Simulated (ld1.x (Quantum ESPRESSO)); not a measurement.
# PBE RRKJ dataset for Fr, scalar-relativistic all-electron reference.

ld1.x (Quantum ESPRESSO) 7.5 was run on this input:

```
&input
   title='Fr', zed=87., rel=1, dft='PBE', iswitch=3,
   config='[Rn] 6d0 7s0.75 7p0.25',
   nld=3, rlderiv=4.55, eminld=-4.0, emaxld=5.0, deld=0.02
 /
 &inputp
   pseudotype=2, tm=.false., lloc=2,
   nlcc=.false.,
   file_pseudopw='Fr.UPF', file_wfcaegen='ae.wfc', file_wfcncgen='nc.wfc', file_beta='beta', file_chi='chi'
 /
3
6S  1  0   2.00   0.00  1.90  1.90  0.0
6P  2  1   6.00   0.00  2.10  2.10  0.0
6D  3  2   0.00   0.00  4.20  4.20  0.0
 &test
   configts(1)='6s2 6p6 6d0 7s0.75 7p0.25'
 /
```

Command:

```bash
ld1.x < Fr.in > Fr.out
```

The program printed (shortened: banner, matrices, multipoles, cross overlaps and the repeated all-electron block are left out):

```
[... start of the log left out ...]
     s(1S/1S) =  1.000000  <r> =   0.0148  <r2> =    0.0003  r(max) =   0.0090
     s(2S/2S) =  1.000000  <r> =   0.0622  <r2> =    0.0046  r(max) =   0.0528
     s(2P/2P) =  1.000000  <r> =   0.0572  <r2> =    0.0040  r(max) =   0.0443
     s(3S/3S) =  1.000000  <r> =   0.1604  <r2> =    0.0295  r(max) =   0.1491
     s(3P/3P) =  1.000000  <r> =   0.1635  <r2> =    0.0310  r(max) =   0.1491
     s(4S/4S) =  1.000000  <r> =   0.3501  <r2> =    0.1382  r(max) =   0.3317
     s(4P/4P) =  1.000000  <r> =   0.3751  <r2> =    0.1597  r(max) =   0.3531
     s(3D/3D) =  1.000000  <r> =   0.1484  <r2> =    0.0258  r(max) =   0.1220
     s(5S/5S) =  1.000000  <r> =   0.7497  <r2> =    0.6284  r(max) =   0.7023
     s(5P/5P) =  1.000000  <r> =   0.8475  <r2> =    0.8070  r(max) =   0.7859
     s(4D/4D) =  1.000000  <r> =   0.3914  <r2> =    0.1764  r(max) =   0.3576
     s(6S/6S) =  1.000000  <r> =   1.7619  <r2> =    3.4815  r(max) =   1.5826
     s(5D/5D) =  1.000000  <r> =   1.0341  <r2> =    1.2213  r(max) =   0.9018
     s(4F/4F) =  1.000000  <r> =   0.3972  <r2> =    0.1863  r(max) =   0.3156
     s(6P/6P) =  1.000000  <r> =   2.2554  <r2> =    5.7754  r(max) =   1.9330
     s(6D/6D) =  1.000000  <r> =   7.0276  <r2> =   63.3625  r(max) =   4.3562
     s(7S/7S) =  1.000000  <r> =   5.4782  <r2> =   34.2883  r(max) =   4.5226
     s(7P/7P) =  1.000000  <r> =   8.5526  <r2> =   83.9191  r(max) =   7.0929

     ------------------------ End of All-electron run ------------------------

     --------------------- Generating NC pseudopotential ---------------------

      Generating local pot.: lloc=2, matching radius rcloc =   4.2000
     Message from routine compute phi:
     negative determinant

      ld=  -0.555303 f2ae  0.775349 faenor  0.622396
           0        1288        1287   100.39293952668399

 %%%%%%%%%%%%%%%%%%%%%%%%%%%%%%%%%%%%%%%%%%%%%%%%%%%%%%%%%%%%%%%%%%%%%%%%%%%%%%
     Error in routine compute_chi (1):
     n is too large
 %%%%%%%%%%%%%%%%%%%%%%%%%%%%%%%%%%%%%%%%%%%%%%%%%%%%%%%%%%%%%%%%%%%%%%%%%%%%%%

     stopping ...
```

The run stopped because the Bessel-function wave could not be built (negative determinant in compute_phi), and the routine for χ then failed on it.

The run took about 0.16 s on one core of a shared server CPU.
